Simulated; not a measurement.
The numbers below are computed, except where a source is named.
Md C, 2 electrons, occupied as [He].

Level of theory: scalar-relativistic Kohn-Sham, LDA (Slater exchange, Perdew-Wang correlation), spin-polarised, spherical densities, point nucleus (a radial shooting solver on a logarithmic mesh with Libxc functionals).

Energy parts (eV):
| part | energy |
|---|---|
| total | -328740.97 |
| kinetic | 485289.69 |
| electron-nucleus | -816554.28 |
| Hartree | 4499.63 |
| exchange-correlation | -1976.01 |

Orbitals (lengths in bohr, moments of r in powers of bohr; <r^-3> diverges for s and p1/2; r(90%) holds 90 % of the orbital's charge):
orbital  occ.  eigenvalue (eV)  r(90%)       <r^4>      <r>  <r^-3>
1s          2        -162448.7  0.0220   1.133e-07  0.01172       -
2s          0        -41891.33  0.0744  0.00001274  0.04758       -
2p          0        -36257.41  0.0734  0.00001204  0.04503   80440

The highest occupied level is 1s at -162449 eV. Summed over all electrons, <r^2> = 0.0003915 bohr^2, which gives a Langevin (diamagnetic) susceptibility term of -0.00031 x 10^-6 cm^3/mol.

Timing: the calculation behind this took 0.05 s of wall time on one thread (processor not recorded).
